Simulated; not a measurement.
Results of a calculation; reference values are marked as such.
Question: Es+, configuration [Rn] 5f11 7s1 (the NIST ground configuration). Code: a radial shooting solver on a logarithmic mesh with Libxc functionals. Model: Dirac Kohn-Sham, exchange-only PBE, spin-unpolarised, spherical densities, finite nucleus; open shells fill j = l - 1/2 first; Fermi nuclear charge, rms radius 5.85 fm (estimated from 0.836 A^(1/3) + 0.57 fm).

Spin-orbit splittings of the eigenvalues, e(l+1/2) - e(l-1/2), with zeta = 2 splitting/(2l+1) and mean radii in bohr:

shell  occ.  splitting (eV)  zeta (eV)  <r> j=l-1/2  <r> j=l+1/2
2p        6               ?          ?      0.04025      0.05148
3p        6            1303      868.6       0.1229       0.1430
3d       10           252.3      100.9       0.1227       0.1285
4p        6           352.1      234.7       0.2809       0.3193
4d       10           62.86      25.15       0.3133       0.3243
4f       14           17.35      4.956       0.3076       0.3129
5p        6           90.35      60.23       0.5964       0.6776
5d       10           13.39      5.356       0.7429       0.7709
5f       11           1.773     0.5065        1.141        1.192
6p        6           13.68      9.120        1.433        1.720

Estimate the 2p splitting.

Answer: 5549 eV (zeta = 3699 eV).

The run behind this needed 0.22 s (wall time) on one thread (processor not recorded).
